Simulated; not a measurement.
Calculated with an electronic-structure code (gas phase, PBE0-D4/def2-TZVP geometries, no zero-point term in ΔE). CBS: MP2 limit from def2 TZ/QZ plus the TZ coupled-cluster correction, frozen cores. DFT in def2-TZVPP. Each species was taken in one conformer, which may not be the lowest. Close contacts that the SMILES don't draw, and that count in the energies: Al···F 2.00 Å in `FC[S][AlH2]`.

`C[SiH]([AlH2])CF` + `FCS` → `FC[S][AlH2]` + `C[SiH2]CF`  (cleavage of the Al–Si bond)

`C[SiH]([AlH2])CF`:

Z-matrix (Å, degrees):
```
C
Si 1 1.880
H 1 1.092 2 111.0
H 1 1.092 2 109.9 3 119.9
H 1 1.092 2 111.3 3 -120.3
Al 2 2.465 1 114.7 3 60.4
C 2 1.903 1 109.2 3 -175.3
H 2 1.497 1 108.6 3 -59.7
H 6 1.592 2 121.3 1 145.3
H 6 1.591 2 120.5 1 -35.9
F 7 1.395 2 110.8 1 54.6
H 7 1.095 2 111.3 1 174.8
H 7 1.096 2 111.5 1 -65.1
```

`FCS`:

Z-matrix (Å, degrees):
```
C
S 1 1.789
F 1 1.375 2 113.1
H 1 1.090 2 110.8 3 121.5
H 1 1.092 2 106.3 3 -118.9
H 2 1.342 1 96.6 3 -76.4
```

`FC[S][AlH2]`:

Z-matrix (Å, degrees):
```
C
S 1 1.779
F 1 1.478 2 106.4
H 1 1.088 2 114.1 3 -114.6
H 1 1.089 2 114.9 3 113.8
Al 2 2.270 1 79.5 3 -12.7
H 6 1.580 2 117.1 1 112.9
H 6 1.582 2 117.3 1 -86.7
```

`C[SiH2]CF`:

Z-matrix (Å, degrees):
```
C
Si 1 1.866
H 1 1.092 2 111.1
H 1 1.093 2 111.0 3 -120.4
H 1 1.092 2 110.1 3 119.9
C 2 1.896 1 110.5 3 -177.3
H 2 1.488 1 110.8 3 -56.7
H 2 1.491 1 111.4 3 64.3
F 6 1.395 2 110.1 1 56.9
H 6 1.096 2 111.3 1 -62.7
H 6 1.095 2 111.7 1 177.0
```

| level | ΔE (kJ/mol) |
| --- | --- |
| LDA (SPW92) | -114.2 |
| B97M-V | -126.9 |
| r2SCANh-D4 | -128.0 |
| r2SCAN0-D4 | -128.3 |
| ωB97M-V | -135.0 |
| PBE | -107.1 |
| BLYP | -114.0 |
| PBE0 | -113.3 |

Problem. What does CCSD(T)/CBS give? (An estimate is asked.)

Solution. The program gave: -130.1 kJ/mol. The listed levels differ from it by 15.9, 3.2, 2.1, 1.8, -4.9, 23.0, 16.1, 16.8 kJ/mol.

Largest T1 diagnostic among the species: 0.012.

From BLYP to BHLYP (50 % exact exchange), in def2-TZVPP and without D4, ΔE moves by −13.6 kJ/mol. At CCSD(T), def2-SVP lies −4.9 kJ/mol from the extrapolated value and def2-TZVPP +2.5 kJ/mol.

CCSD(T)/CBS has its own doubt, a few kJ/mol and more with outer-core shells, so smaller differences from it don't rank the levels.

Wall-clock times of runs on species here (6 to 13 atoms): PBE0-D4/def2-TZVPP single point (4 runs), 1.2 to 3.8 s each; r2SCAN0-D4/def2-TZVPP single point (4 runs), 2.1 to 6 s each; r2SCANh-D4/def2-TZVPP single point (4 runs), 2 to 7 s each; wB97M-V/def2-TZVPP single point (4 runs), 4.5 to 18 s each; PBE0-D4/def2-TZVP relaxation (4 runs), 13 to 31 s each; CCSD(T)/def2-TZVPP single point (4 runs), 14 s to 8.8 min each. They ran on 2 to 4 threads of various AMD EPYC and Arm Neoverse processors. The hosts were shared, so the times are rough. The program was a development build.
